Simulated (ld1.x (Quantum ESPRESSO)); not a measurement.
# oxygen ultrasoft: all-electron and pseudo phase curves

- Element: oxygen (O)
- Generator: ld1.x (Quantum ESPRESSO) 7.5
- Type: ultrasoft
- Functional: PBE
- Relativity: non-relativistic
- Frozen core: [He]
- Valence charge: 6
- Reference configuration: 2s2 2p2 (charge +2)
- Partial waves: 2s (bound): rcut 0.70, rcutus 0.85 bohr; 2s channel at -3.7 Ry: rcut 0.70, rcutus 0.85 bohr; 2p (bound): rcut 1.55, rcutus 1.95 bohr; 2p channel at -2.35 Ry: rcut 1.55, rcutus 1.95 bohr; 3d channel at -0.05 Ry: rcut 1.60, rcutus 2.15 bohr
- Local potential: all-electron potential smoothed inside 1.50 bohr (lloc = -1)
- Core correction: Bessel-smoothed model core inside 0.75 bohr
- Augmentation charge: PSQ, radius 0.65 bohr

The phase is arctan(r·u′/u) with u = r·R(r), unwrapped; energies in Ry, scanned from -6 to 5 Ry. A pole is an energy at which the radial function vanishes at the test radius. The pseudo phase is shifted by a multiple of π to meet the all-electron one at the reference energy, and phase errors are pseudo minus all-electron; the curves can meet again beyond the range given. Levels narrower than the energy grid can be missing from the lists of poles.

```json
{"channel": "s", "radius (bohr)": "2.34", "reference energy (Ry)": "-4.28", "poles, all-electron": "-4.17, 2.84", "poles, pseudo": "-4.17, 2.84", "unbroken range about the reference energy with phases within 0.05 rad": "the whole range", "phase error 1 Ry above the reference energy (rad)": "-0.000"}
{"channel": "p", "radius (bohr)": "2.34", "reference energy (Ry)": "-3.18", "poles, all-electron": "-3.04, 2.89", "poles, pseudo": "-3.04, 2.24", "unbroken range about the reference energy with phases within 0.05 rad": "below -0.4", "phase error 1 Ry above the reference energy (rad)": "-0.000"}
{"channel": "d", "radius (bohr)": "2.34", "reference energy (Ry)": "-0.05", "poles, all-electron": "1.79", "poles, pseudo": "1.87", "unbroken range about the reference energy with phases within 0.05 rad": "below 3.3", "phase error 1 Ry above the reference energy (rad)": "+0.005"}
```

Phases in the p channel:

| E (Ry) | all-electron | pseudo |
| --- | --- | --- |
| -6.00 | 1.360 | 1.360 |
| -5.74 | 1.353 | 1.353 |
| -5.48 | 1.344 | 1.344 |
| -5.22 | 1.334 | 1.334 |
| -4.96 | 1.322 | 1.322 |
| -4.70 | 1.308 | 1.308 |
| -4.44 | 1.289 | 1.289 |
| -4.18 | 1.263 | 1.263 |
| -3.92 | 1.223 | 1.222 |
| -3.66 | 1.139 | 1.139 |
| -3.40 | 0.778 | 0.778 |
| -3.14 | -1.392 | -1.392 |
| -2.88 | -1.693 | -1.693 |
| -2.62 | -1.779 | -1.779 |
| -2.36 | -1.832 | -1.832 |
| -2.10 | -1.877 | -1.877 |
| -1.84 | -1.924 | -1.924 |
| -1.58 | -1.979 | -1.979 |
| -1.32 | -2.048 | -2.050 |
| -1.06 | -2.143 | -2.147 |
| -0.80 | -2.282 | -2.294 |
| -0.54 | -2.503 | -2.534 |
| -0.28 | -2.860 | -2.933 |
| -0.02 | -3.350 | -3.466 |
| 0.24 | -3.802 | -3.915 |
| 0.50 | -4.101 | -4.193 |
| 0.76 | -4.285 | -4.361 |
| 1.02 | -4.404 | -4.470 |
| 1.28 | -4.485 | -4.546 |
| 1.54 | -4.545 | -4.604 |
| 1.80 | -4.590 | -4.649 |
| 2.06 | -4.627 | -4.688 |
| 2.32 | -4.658 | -4.722 |
| 2.58 | -4.684 | -4.754 |
| 2.84 | -4.708 | -4.786 |
| 3.10 | -4.730 | -4.818 |
| 3.36 | -4.750 | -4.852 |
| 3.62 | -4.770 | -4.892 |
| 3.88 | -4.790 | -4.939 |
| 4.14 | -4.810 | -5.000 |
| 4.40 | -4.832 | -5.084 |
| 4.66 | -4.856 | -5.210 |
| 4.92 | -4.883 | -5.418 |

The run behind this took 0.85 s of wall time on one thread (processor not recorded).
